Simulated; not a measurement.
## Abstraction of Cl: CCl3F + GaHCl → CCl2F + GaHCl2

Species: CCl3F (trichlorofluoromethane) `FC(Cl)(Cl)Cl`, singlet; GaHCl `[Cl][GaH]`, doublet; CCl2F (dichlorofluoromethyl radical) `F[C](Cl)Cl`, doublet; GaHCl2 `[Cl][GaH][Cl]`, singlet. A radical takes Cl: the energy is the difference in strength between the C–Cl bond broken and the Ga–Cl bond made.

Shapes, held fixed at every level: PBE0-D4/def2-TZVP. Programs: an electronic-structure code. The zero-point and thermal change to 298 K, harmonic and unscaled (PBE0-D4/def2-TZVP), is +2.1 kJ/mol.

Question: Estimate ΔH(298 K) of this reaction.

Answer: The highest level, CCSD(T)/def2-TZVPP, gives ΔH(298 K) = -125.1 kJ/mol; the levels span -169.6 to -125.1. The column of differences is taken from that level and isn't an error. No measured value is set beside it here. Open shells run unrestricted. Relativity is left out for Ga. Outer-core shells of Ga are correlated in most correlated rows, in sets that cover them unevenly.

```csv
level,kind,ΔH(298 K) (kJ/mol),less CCSD(T)/def2-TZVPP
HF/def2-SVP,Hartree–Fock,-169.6,-44.5
HF/def2-TZVPP,Hartree–Fock,-163.2,-38.1
r2SCAN-D4/def2-TZVPP,meta-GGA,-127.6,-2.5
r2SCAN0-D4/def2-TZVPP,global hybrid,-134.2,-9.1
wB97X-V/def2-TZVPP,range-separated hybrid,-126.3,-1.2
B2PLYP/def2-TZVPP,double hybrid,-125.1,0.0
CCSD(T)/def2-SVP,coupled cluster or CI,-127.6,-2.5
CCSD(T)/def2-TZVPP,coupled cluster or CI,-125.1,0.0
```

Time and hardware: 28 timed runs behind this (inputs of 3 to 5 atoms) needed 1.1 to 53 s of wall time each (median 5.5 s), on 2 to 4 threads of Arm Neoverse V1 (where recorded). Among them: CCSD(T)/def2-SVP single point (4 runs), 1.1 to 2.3 s each; PBE0-D4/def2-TZVP vibrational analysis (4 runs), 27 to 53 s each. This isn't a like-for-like benchmark. Some hosts were shared with other jobs. The program was a development build.
